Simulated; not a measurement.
Trial structure: GeH2 (intended: SMILES [GeH2]), bond Ge1-H3 stretched by 0.5 A.

```xyz
3

Ge     0.0839    -0.1177     0.8980
H     -0.0336    -1.2127    -0.2705
H     -0.0503     1.3304    -0.6274
```
Charge 0, spin multiplicity 1.

Task: Where does a relaxation with frozen-core CCSD(T)/def2-TZVP, restricted take it?

Result: After 6 energy evaluations the energy has fallen by 22.2 kcal/mol and the intended bonds are there. Against the start: Newly counted as bonds: Ge1–H3 (2.11 → 1.59 Å). The end point (C2v): minimum.

Final geometry:
Bond lengths (Å): Ge1–H2 1.587, Ge1–H3 1.587; angles (°): H2–Ge1–H3 91.6.

The log notes that the restricted HF determinant, a minimum among restricted ones, is lowered by spin polarisation, as is common in HF with low-lying triplets, stretched bonds or diradicals. Bonds are judged by distance (1.2 times the sum of covalent radii, 1.32 for bridging hydrogen, 1.5 where pieces are held stiffly; atoms across a flat four-ring of two O, N, S or halogen bridges, and doubly bridged s-block atoms, are not joined).
